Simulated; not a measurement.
Calculated with an electronic-structure code (gas phase, PBE0-D4/def2-TZVP geometries, no zero-point term in ΔE). CCSD(T)/CBS adds triple-zeta CCSD(T) − MP2 to the extrapolated MP2 energy (def2 sets, frozen cores). Functionals use def2-TZVPP. B3LYP here is the variant with VWN-RPA as its local correlation; programs differ in this. For Ga outer-core shells are correlated without core-valence functions, which leaves a few kJ/mol of doubt a bond. Scalar relativity is left out up to krypton. One conformer a species, not always the lowest.

Consider the redistribution: `C[S][GaH][Cl]` + `CCC[SiH2]O` → `C[CH2][GaH][Cl]` + `CSC[SiH2]O`.

| level | ΔE (kJ/mol) |
| --- | --- |
| PBE0-D4 | 100.3 |
| B3LYP-D4 | 100.1 |

Q: What does CCSD(T)/CBS give? (An estimate is asked.)

A: Computed: +98.3 kJ/mol. The listed levels differ from it by 2.0, 1.8 kJ/mol.

Largest T1 diagnostic among the species: 0.012.

In def2-TZVPP, CCSD(T) changes the Hartree–Fock value by −9.7 kJ/mol (the triples alone add −0.9 kJ/mol) and MP2 changes it by −10.4 kJ/mol. From PBE to PBE0 (25 % exact exchange), in def2-TZVPP and without D4, ΔE moves by +3.9 kJ/mol.

CCSD(T)/CBS has its own doubt, a few kJ/mol and more with outer-core shells, so smaller differences from it don't rank the levels.

Wall times of runs on species here (8 to 15 atoms): PBE0-D4/def2-TZVPP single point (4 runs), 2.6 to 4.3 s each; CCSD(T)/def2-TZVPP single point (4 runs), 1.7 to 10 min each. They ran on 4 threads of AMD EPYC 7B13 or Arm Neoverse V1 (where recorded). Some hosts were shared with other jobs. The program was a development build.
